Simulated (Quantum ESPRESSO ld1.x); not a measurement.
Results of a calculation; reference values are marked as such.
Problem. The aim is neutral lawrencium in [Rn] 5f14 7s2 7p1. This ld1.x (Quantum ESPRESSO 7.5) run was made with `OMP_NUM_THREADS=1 ld1.x < ld1.in > ld1.out`. Can the result be used? Name any fault.

```
 &input
    zed=103.0,
    iswitch=1,
    rel=0,
    dft='PW',
    config='[Rn] 5f14 7s2 7p1',
    xmin=-12.0,
    prefix='ld1',
    max_out_wfc=37,
    file_charge='ld1.rho',
 /
```

Output (excerpt):

```
     Program LD1 v.7.5 starts

     Message from routine scf:
     warning: at least one error in KS equations
     --------------------------- All-electron run ----------------------------

     atomic number is103.00
     dft =PW   lsd =0 sic =0 latt =0  beta=0.20 tr2=1.0E-14
     Exchange-correlation= PW
                           (   1   4   0   0   0   0   0)
     mesh =2655 r(mesh) =  99.21319 a.u. xmin =-12.00 dx = 0.00800
     1 Ry =  13.60569312 eV

     n l     nl                  e(Ry)          e(Ha)          e(eV)
     1 0     1S 1( 2.00)     -9330.2579     -4665.1289   -126944.6251
     2 0     2S 1( 2.00)     -1655.6332      -827.8166    -22526.0369
     2 1     2P 1( 6.00)     -1608.3394      -804.1697    -21882.5717
     3 0     3S 1( 2.00)      -432.5784      -216.2892     -5885.5284
     3 1     3P 1( 6.00)      -408.7642      -204.3821     -5561.5200
     4 0     4S 1( 2.00)      -115.3027       -57.6513     -1568.7727
     4 1     4P 1( 6.00)      -103.8540       -51.9270     -1413.0053
     3 2     3D 1(10.00)      -364.1142      -182.0571     -4954.0263
     5 0     5S 1( 2.00)       -25.4506       -12.7253      -346.2730
     5 1     5P 1( 6.00)       -20.6927       -10.3464      -281.5389
     4 2     4D 1(10.00)       -82.3422       -41.1711     -1120.3232
     6 0     6S 1( 2.00)        -3.5552        -1.7776       -48.3710
     5 2     5D 1(10.00)       -12.1806        -6.0903      -165.7249
     4 3     4F 1(14.00)       -52.1520       -26.0760      -709.5636
     6 1     6P 1( 6.00)        -2.2358        -1.1179       -30.4194
     5 3     5F 1(14.00)        -1.9344        -0.9672       -26.3195
     7 0     7S 1( 2.00)        -0.3789        -0.1895        -5.1556
     7 1     7P 1( 1.00)        -0.1724        -0.0862        -2.3459

     final scf error:  9.8E-15 reached in  81 iterations

     Etot =  -67102.888554 Ry,  -33551.444277 Ha, -912981.309336 eV

     Ekin =   67086.406893 Ry,   33543.203446 Ha,  912757.064906 eV
     Encl = -159268.900470 Ry,  -79634.450235 Ha,-2166963.783838 eV
     Eh   =   26106.216718 Ry,   13053.108359 Ha,  355193.173264 eV
     Exc  =   -1026.611694 Ry,    -513.305847 Ha,  -13967.763668 eV
```

Solution. Yes, it can be used (usable despite the warning). The line at issue: xmin=-12.0. The mesh starts very near the nucleus, where rounding noise provokes warnings (final residual 1e-14); the energy differs from the default mesh by less than 1e-5 hartree, which is rather the error of the default start. The sound input gives -33551.4443 hartree.

Timing: of two timed runs behind this, the shorter needed 1.6 s of wall time and the longer 2.2 s, on one thread of Intel Xeon at 2.6 GHz. The hosts were shared with other jobs.
